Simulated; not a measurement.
Input (CCSD(T)/def2-SVPD):

Input:
```yaml
crystal:
  periodic: [false, false, false]
  atoms:
    - {symbol: Y, position_ang: [0.84788866, 0.23586021, 0.20372059]}
    - {symbol: Br, position_ang: [-0.61816569, 1.49832956, -1.39365175]}
    - {symbol: Br, position_ang: [-0.32662452, -1.76114521, 1.16664881]}
basis:
  gaussian:
    orbitals: def2-SVPD
total_charge: 1
magnetization: {spin_polarized: false}
correlation: {method: ccsd_t, electrons: outside_noble_gas}
output: {forces: true}
```

End of the output:

```
cycle   4  -8.30231717 eV  change    2.2e-3 eV  update   3.8e-3
cycle   5  -8.30007396 eV  change    2.2e-3 eV  update   1.4e-3
cycle   6  -8.29992833 eV  change    1.5e-4 eV  update   4.8e-4
cycle   7  -8.30006473 eV  change   -1.4e-4 eV  update   1.5e-4
cycle   8  -8.30011997 eV  change   -5.5e-5 eV  update   5.6e-5
cycle   9  -8.30011942 eV  change    5.5e-7 eV  update   1.7e-5
cycle  10  -8.30011460 eV  change    4.8e-6 eV  update   6.6e-6
cycle  11  -8.30011489 eV  change   -2.8e-7 eV  update   2.6e-6
perturbative correction -0.31108588 eV, -0.0114321952 hartree
the calculation of the forces begins
Total energy: -141018.75673305 eV, -5182.3437239931 hartree
Atom 0 at     0.847889     0.235860     0.203721 Å, force     0.393775     0.109538     0.094612 eV/Å
Atom 1 at    -0.618166     1.498330    -1.393652 Å, force    -0.227607     0.288680    -0.317083 eV/Å
Atom 2 at    -0.326625    -1.761145     1.166649 Å, force    -0.166168    -0.398217     0.222471 eV/Å
Dipole moment:     1.636282     0.455170     0.393146 e Å
```

The spin state was set by rule; other spins were not relaxed.
